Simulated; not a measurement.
## Nudged elastic band run: CH5Al2NO

Input file:

```yaml
crystal:
  periodic: [false, false, false]
  atoms:
    - { symbol: "N", position_ang: [1.944759, -0.465874, -0.659262] }
    - { symbol: C, position_ang: [1.304499, -1.4457, -0.143623] }
    - { symbol: Al, position_ang: [-0.549022, -1.320504, 0.559277] }
    - { symbol: Al, position_ang: [-1.44443, 1.078128, 0.314879] }
    - { symbol: O, position_ang: [-0.194096, 1.971661, -0.444777] }
    - { symbol: H, position_ang: [1.381669, 0.397524, -0.663302] }
    - { symbol: H, position_ang: [1.867614, -2.401755, -0.115015] }
    - { symbol: H, position_ang: [-1.259889, -2.608494, 1.159359] }
    - { symbol: H, position_ang: [-2.787898, 1.842708, 0.686187] }
    - { symbol: H, position_ang: [-0.180207, 2.901006, -0.690824] }
basis:
  gaussian: { orbitals: def2-SVP }
hamiltonian:
  xc: cam_b3lyp
  dispersion: d4
neb:
  order_check: false
  images: 7
  f_tol: 0.03
  max_iterations: 60
  final_atoms:
    - { symbol: "N", position_ang: [2.12537807, -2.37747983, -0.08742708] }
    - { symbol: C, position_ang: [1.65347893, -1.2118108, 0.14187342] }
    - { symbol: Al, position_ang: [-0.27269154, -0.74983131, -0.03808231] }
    - { symbol: Al, position_ang: [-1.29028221, 1.55923276, 0.44004334] }
    - { symbol: O, position_ang: [-1.28239332, 2.61973607, -0.89708711] }
    - { symbol: H, position_ang: [1.37495132, -3.02106244, -0.37631938] }
    - { symbol: H, position_ang: [2.41341085, -0.46746345, 0.45655746] }
    - { symbol: H, position_ang: [-1.10338317, -2.02134031, -0.52236746] }
    - { symbol: H, position_ang: [-1.91535398, 2.09942826, 1.80107878] }
    - { symbol: H, position_ang: [-1.62011596, 3.51929105, -0.91537067] }
  initial_path:
    images:
      - { positions_ang: [[1.944759, -0.465874, -0.659262], [1.304499, -1.4457, -0.143623], [-0.549022, -1.320504, 0.559277], [-1.44443, 1.078128, 0.314879], [-0.194096, 1.971661, -0.444777], [1.381669, 0.397524, -0.663302], [1.867614, -2.401755, -0.115015], [-1.259889, -2.608494, 1.159359], [-2.787898, 1.842708, 0.686187], [-0.180207, 2.901006, -0.690824]] }
      - { positions_ang: [[2.06764791, -0.64485702, -0.47703735], [1.30018073, -1.4175238, -0.22715224], [-0.52630097, -1.23232954, 0.52717527], [-1.43059817, 1.13466175, 0.30610457], [-0.30281424, 2.13115885, -0.50120657], [1.65120635, 0.09862381, -0.22141717], [1.72662038, -2.22839206, -0.46149494], [-1.22231607, -2.48293936, 1.18235722], [-2.80106037, 1.78257314, 0.78130013], [-0.37956654, 2.80772422, -0.90572991]] }
      - { positions_ang: [[2.19053681, -0.82384005, -0.2948127], [1.29586246, -1.3893476, -0.31068148], [-0.50357995, -1.14415508, 0.49507354], [-1.41676634, 1.19119551, 0.29733013], [-0.41153248, 2.2906567, -0.55763615], [1.92074369, -0.20027637, 0.22046766], [1.58562677, -2.05502912, -0.80797487], [-1.18474313, -2.35738471, 1.20535544], [-2.81422275, 1.72243828, 0.87641325], [-0.57892608, 2.71444245, -1.12063582]] }
      - { positions_ang: [[2.31342572, -1.00282307, -0.11258805], [1.29154419, -1.3611714, -0.39421072], [-0.48085892, -1.05598062, 0.46297181], [-1.40293451, 1.24772926, 0.2885557], [-0.52025072, 2.45015455, -0.61406572], [2.19028104, -0.49917656, 0.66235249], [1.44463315, -1.88166618, -1.15445481], [-1.1471702, -2.23183007, 1.22835366], [-2.82738512, 1.66230342, 0.97152638], [-0.77828562, 2.62116067, -1.33554174]] }
      - { positions_ang: [[2.43631462, -1.18180609, 0.06963659], [1.28722593, -1.3329952, -0.47773996], [-0.4581379, -0.96780615, 0.43087007], [-1.38910267, 1.30426301, 0.27978126], [-0.62896896, 2.60965239, -0.67049529], [2.45981838, -0.79807675, 1.10423733], [1.30363953, -1.70830324, -1.50093474], [-1.10959727, -2.10627543, 1.25135188], [-2.8405475, 1.60216855, 1.0666395], [-0.97764516, 2.5278789, -1.55044765]] }
      - { positions_ang: [[2.35858048, -1.48072453, 0.03037067], [1.37878918, -1.3026991, -0.32283661], [-0.41177631, -0.91331244, 0.31363198], [-1.36439756, 1.36800545, 0.31984678], [-0.79232505, 2.61217331, -0.72714325], [2.18860162, -1.35382317, 0.73409815], [1.58108236, -1.39809329, -1.01156169], [-1.10804374, -2.08504165, 0.80792204], [-2.60924912, 1.72648348, 1.25024932], [-1.13826286, 2.77573193, -1.3916784]] }
      - { positions_ang: [[2.28084635, -1.77964296, -0.00889524], [1.47035243, -1.272403, -0.16793327], [-0.36541472, -0.85881873, 0.19639388], [-1.33969244, 1.43174789, 0.3599123], [-0.95568114, 2.61469423, -0.7837912], [1.91738485, -1.90956959, 0.36395898], [1.85852519, -1.08788334, -0.52218864], [-1.10649022, -2.06380787, 0.36449221], [-2.37795074, 1.85079841, 1.43385914], [-1.29888056, 3.02358497, -1.23290916]] }
      - { positions_ang: [[2.20311221, -2.0785614, -0.04816116], [1.56191568, -1.2421069, -0.01302992], [-0.31905313, -0.80432502, 0.07915579], [-1.31498733, 1.49549032, 0.39997782], [-1.11903723, 2.61721515, -0.84043915], [1.64616809, -2.46531601, -0.0061802], [2.13596802, -0.7776734, -0.03281559], [-1.10493669, -2.04257409, -0.07893762], [-2.14665236, 1.97511333, 1.61746896], [-1.45949826, 3.27143801, -1.07413991]] }
      - { positions_ang: [[2.12537807, -2.37747983, -0.08742708], [1.65347893, -1.2118108, 0.14187342], [-0.27269154, -0.74983131, -0.03808231], [-1.29028221, 1.55923276, 0.44004334], [-1.28239332, 2.61973607, -0.89708711], [1.37495132, -3.02106244, -0.37631938], [2.41341085, -0.46746345, 0.45655746], [-1.10338317, -2.02134031, -0.52236746], [-1.91535398, 2.09942826, 1.80107878], [-1.62011596, 3.51929105, -0.91537067]] }
```

Run as:

```bash
$ dft run input.yaml --threads 2 --pin off --max-ram 3072MiB --backend cpu --events-out ev --progress --plain --runs-dir out
```

Output, in part (warnings, iteration lines, the closing report on the highest movable image, with atoms numbered from 0):

```
NEB end point (image 0): max|allowed force component| = 1.085e-2 eV/Å (the criterion of neb.relax_end_points is 1.000e-2)
NEB end point (image 8): max|allowed force component| = 8.968e-3 eV/Å (the criterion of neb.relax_end_points is 1.000e-2)
NEB iter   1: max|band force component| = 1.329e2 eV/Å  barrier→ = 55.2411 eV  barrier← = 55.1723 eV  Δτ_max = 0.2000 Å  (261 SCF iters)
NEB iter   2: max|band force component| = 4.696e1 eV/Å  barrier→ = 16.7958 eV  barrier← = 16.7270 eV  Δτ_max = 0.1978 Å  (261 SCF iters)
NEB iter   3: max|band force component| = 2.077e1 eV/Å  barrier→ = 10.0066 eV  barrier← = 9.9378 eV  Δτ_max = 0.1987 Å  (254 SCF iters)
NEB iter   4: max|band force component| = 7.772e0 eV/Å  barrier→ = 5.8112 eV  barrier← = 5.7424 eV  Δτ_max = 0.2000 Å  (257 SCF iters)
NEB iter   5: max|band force component| = 4.931e0 eV/Å  barrier→ = 3.6554 eV  barrier← = 3.5866 eV  Δτ_max = 0.2000 Å  (248 SCF iters)
NEB iter   6: max|band force component| = 6.192e0 eV/Å  barrier→ = 1.9813 eV  barrier← = 1.9125 eV  Δτ_max = 0.1025 Å  (243 SCF iters)
NEB iter   7: max|band force component| = 5.106e0 eV/Å  barrier→ = 1.3060 eV  barrier← = 1.2372 eV  Δτ_max = 0.1038 Å  (234 SCF iters)
NEB iter   8: max|band force component| = 2.181e0 eV/Å  barrier→ = 0.4279 eV  barrier← = 0.3591 eV  Δτ_max = 0.1488 Å  (235 SCF iters)
NEB iter   9: max|band force component| = 1.299e0 eV/Å  barrier→ = 0.2427 eV  barrier← = 0.1739 eV  Δτ_max = 0.1855 Å  (234 SCF iters)
NEB iter  10: max|band force component| = 5.781e-1 eV/Å  barrier→ = 0.2560 eV  barrier← = 0.1872 eV  Δτ_max = 0.0988 Å  (234 SCF iters)
NEB iter  11: max|band force component| = 9.993e-1 eV/Å  barrier→ = 0.2313 eV  barrier← = 0.1625 eV  Δτ_max = 0.0496 Å  (231 SCF iters)
NEB iter  12: max|band force component| = 2.084e-1 eV/Å  barrier→ = 0.2320 eV  barrier← = 0.1632 eV  CI = image 4  Δτ_max = 0.0987 Å  (236 SCF iters)
NEB iter  13: max|band force component| = 1.730e-1 eV/Å  barrier→ = 0.2324 eV  barrier← = 0.1636 eV  CI = image 4  Δτ_max = 0.0992 Å  (233 SCF iters)
NEB iter  14: max|band force component| = 2.189e-1 eV/Å  barrier→ = 0.2313 eV  barrier← = 0.1625 eV  CI = image 4  Δτ_max = 0.0496 Å  (234 SCF iters)
NEB iter  15: max|band force component| = 1.007e-1 eV/Å  barrier→ = 0.2304 eV  barrier← = 0.1616 eV  CI = image 4  Δτ_max = 0.0973 Å  (224 SCF iters)
NEB iter  16: max|band force component| = 7.060e-2 eV/Å  barrier→ = 0.2290 eV  barrier← = 0.1602 eV  CI = image 4  Δτ_max = 0.0989 Å  (231 SCF iters)
NEB iter  17: max|band force component| = 7.032e-2 eV/Å  barrier→ = 0.2270 eV  barrier← = 0.1582 eV  CI = image 4  Δτ_max = 0.0495 Å  (231 SCF iters)
NEB iter  18: max|band force component| = 1.116e-1 eV/Å  barrier→ = 0.2255 eV  barrier← = 0.1567 eV  CI = image 4  Δτ_max = 0.0248 Å  (226 SCF iters)
NEB iter  19: max|band force component| = 7.820e-2 eV/Å  barrier→ = 0.2246 eV  barrier← = 0.1558 eV  CI = image 4  Δτ_max = 0.0248 Å  (222 SCF iters)
NEB iter  20: max|band force component| = 6.478e-2 eV/Å  barrier→ = 0.2238 eV  barrier← = 0.1550 eV  CI = image 4  Δτ_max = 0.0248 Å  (228 SCF iters)
NEB iter  21: max|band force component| = 5.604e-2 eV/Å  barrier→ = 0.2229 eV  barrier← = 0.1541 eV  CI = image 4  Δτ_max = 0.0248 Å  (228 SCF iters)
NEB iter  22: max|band force component| = 5.345e-2 eV/Å  barrier→ = 0.2221 eV  barrier← = 0.1533 eV  CI = image 4  Δτ_max = 0.0248 Å  (228 SCF iters)
NEB iter  23: max|band force component| = 7.857e-2 eV/Å  barrier→ = 0.2212 eV  barrier← = 0.1524 eV  CI = image 4  Δτ_max = 0.0124 Å  (222 SCF iters)
NEB iter  24: max|band force component| = 1.041e-1 eV/Å  barrier→ = 0.2207 eV  barrier← = 0.1519 eV  CI = image 4  Δτ_max = 0.0062 Å  (192 SCF iters)
NEB iter  25: max|band force component| = 6.763e-2 eV/Å  barrier→ = 0.2205 eV  barrier← = 0.1517 eV  CI = image 4  Δτ_max = 0.0062 Å  (185 SCF iters)
NEB iter  26: max|band force component| = 5.965e-2 eV/Å  barrier→ = 0.2203 eV  barrier← = 0.1515 eV  CI = image 4  Δτ_max = 0.0062 Å  (189 SCF iters)
NEB iter  27: max|band force component| = 2.431e-2 eV/Å  barrier→ = 0.2200 eV  barrier← = 0.1512 eV  CI = image 4  Δτ_max = 0.0124 Å  (186 SCF iters)
NEB iter  28: max|band force component| = 2.470e-2 eV/Å  barrier→ = 0.2196 eV  barrier← = 0.1508 eV  CI = image 4  Δτ_max = 0.0247 Å  (26 SCF iters)
NEB iter  29: max|band force component| = 4.552e-2 eV/Å  barrier→ = 0.2187 eV  barrier← = 0.1499 eV  CI = image 4  Δτ_max = 0.0495 Å  (34 SCF iters)
NEB iter  30: max|band force component| = 5.288e-2 eV/Å  barrier→ = 0.2168 eV  barrier← = 0.1480 eV  CI = image 4  Δτ_max = 0.0247 Å  (214 SCF iters)
NEB iter  31: max|band force component| = 4.376e-2 eV/Å  barrier→ = 0.2159 eV  barrier← = 0.1471 eV  CI = image 4  Δτ_max = 0.0248 Å  (221 SCF iters)
NEB iter  32: max|band force component| = 4.448e-2 eV/Å  barrier→ = 0.2150 eV  barrier← = 0.1462 eV  CI = image 4  Δτ_max = 0.0247 Å  (217 SCF iters)
NEB iter  33: max|band force component| = 3.638e-2 eV/Å  barrier→ = 0.2141 eV  barrier← = 0.1453 eV  CI = image 4  Δτ_max = 0.0248 Å  (223 SCF iters)
NEB iter  34: max|band force component| = 3.348e-2 eV/Å  barrier→ = 0.2132 eV  barrier← = 0.1444 eV  CI = image 4  Δτ_max = 0.0248 Å  (227 SCF iters)
NEB iter  35: max|band force component| = 3.858e-2 eV/Å  barrier→ = 0.2123 eV  barrier← = 0.1435 eV  CI = image 4  Δτ_max = 0.0124 Å  (215 SCF iters)
NEB iter  36: max|band force component| = 3.179e-2 eV/Å  barrier→ = 0.2118 eV  barrier← = 0.1430 eV  CI = image 4  Δτ_max = 0.0124 Å  (192 SCF iters)
NEB iter  37: max|band force component| = 2.963e-2 eV/Å  barrier→ = 0.2114 eV  barrier← = 0.1426 eV  CI = image 4  Δτ_max = 0.0000 Å  (391 SCF iters)
Total energy: -17839.56473980 eV, -655.5919120965 hartree
Atom 0 at     2.548633    -1.312972     0.352160 Å, force     0.001757    -0.001072    -0.000234 eV/Å
Atom 1 at     1.467032    -1.352541    -0.327925 Å, force     0.005789     0.001707     0.015807 eV/Å
Atom 2 at    -0.398393    -1.025425     0.296395 Å, force    -0.007264     0.005627    -0.013153 eV/Å
Atom 3 at    -1.395020     1.344458     0.246917 Å, force     0.007639    -0.006888    -0.004032 eV/Å
Atom 4 at    -1.249437     2.132341    -1.259542 Å, force    -0.012833    -0.001207     0.013169 eV/Å
Atom 5 at     2.368659    -1.086193     1.339990 Å, force    -0.004921    -0.000332    -0.000654 eV/Å
Atom 6 at     1.628152    -1.592637    -1.401468 Å, force     0.002867     0.000688    -0.000136 eV/Å
Atom 7 at    -1.192370    -2.304525     0.810879 Å, force    -0.002279    -0.000663    -0.006851 eV/Å
Atom 8 at    -2.132862     2.130096     1.418103 Å, force     0.013540     0.007508     0.003200 eV/Å
Atom 9 at    -1.561395     3.016096    -1.472611 Å, force    -0.004296    -0.005367    -0.007114 eV/Å
Dipole moment:    -0.488113     0.325246     0.078920 e Å
```

The forces met the threshold. The band force fell under the threshold earlier too, but the program's further tests of the path sent the band on. A vibrational analysis at the climbing image gives one clearly imaginary mode, 94i cm⁻¹: a first-order saddle point.

Final band (atoms are numbered from 1 in the order of the input):

```json
{"image": "0", "path coordinate (Å)": "0.00", "energy (kJ/mol)": "0.0", "dihedral N1–C2–Al3–Al4 (°)": "-1"}
{"image": "1", "path coordinate (Å)": "1.32", "energy (kJ/mol)": "4.5", "dihedral N1–C2–Al3–Al4 (°)": "-5"}
{"image": "2", "path coordinate (Å)": "2.64", "energy (kJ/mol)": "9.5", "dihedral N1–C2–Al3–Al4 (°)": "14"}
{"image": "3", "path coordinate (Å)": "3.96", "energy (kJ/mol)": "16.3", "dihedral N1–C2–Al3–Al4 (°)": "52"}
{"image": "4", "path coordinate (Å)": "5.28", "energy (kJ/mol)": "20.4", "dihedral N1–C2–Al3–Al4 (°)": "90"}
{"image": "5", "path coordinate (Å)": "6.36", "energy (kJ/mol)": "17.2", "dihedral N1–C2–Al3–Al4 (°)": "119"}
{"image": "6", "path coordinate (Å)": "7.44", "energy (kJ/mol)": "10.7", "dihedral N1–C2–Al3–Al4 (°)": "151"}
{"image": "7", "path coordinate (Å)": "8.52", "energy (kJ/mol)": "7.5", "dihedral N1–C2–Al3–Al4 (°)": "174"}
{"image": "8", "path coordinate (Å)": "9.59", "energy (kJ/mol)": "6.6", "dihedral N1–C2–Al3–Al4 (°)": "179"}
```

Time of the run: 18 min on 2 threads of Arm Neoverse N1, on a shared host, peak memory 0.27 GiB.
